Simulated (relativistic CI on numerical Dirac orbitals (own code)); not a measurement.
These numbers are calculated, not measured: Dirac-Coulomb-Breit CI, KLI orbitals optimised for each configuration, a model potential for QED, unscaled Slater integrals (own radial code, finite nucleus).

The strongest absorption lines from the ground level of an ion, among the configurations computed and to levels below about 1110 eV (vacuum wavelength in Å, gf): 11.463 (3.9e-05), 11.465 (0.00016), 11.470 (8.7e-05), 11.518 (3.2e-05), 11.521 (2.4e-05), 11.623 (4.4e-05), 21.980 (2.2), 22.001 (0.028).

**Question.** Which ion is it?
A. Lv LVIII
B. Sg XLVIII
C. Lv LX
D. Rg LIII

**Answer.** A. Lv LVIII has 59 electrons and the ground level 4s2.4p6.4d10.4f13 2F°_7/2; the strongest line goes to 4s2.4p6.4d9.4f14 2D_5/2. The pattern of lines fixes the number of electrons, and along that sequence the line energies rise steadily with the charge (about as its square where n changes within one kind of shell, about linearly where n is kept but much faster in heavy ions where fine structure, which grows about as Z⁴, sets the gap, and irregularly where shells cross), which fixes Z. Configurations outside the model, such as inner-shell arrays, can give stronger lines. At this charge energies of transitions that change n are usually good to better than 1 %, and those within a shell (Δn = 0) to a few per cent.

LS names give the leading component of a level, which can be under half, so a name can repeat, a term be missing and a line seem to break the LS rules.

The calculation behind this took 2.3 s on one thread (processor not recorded).
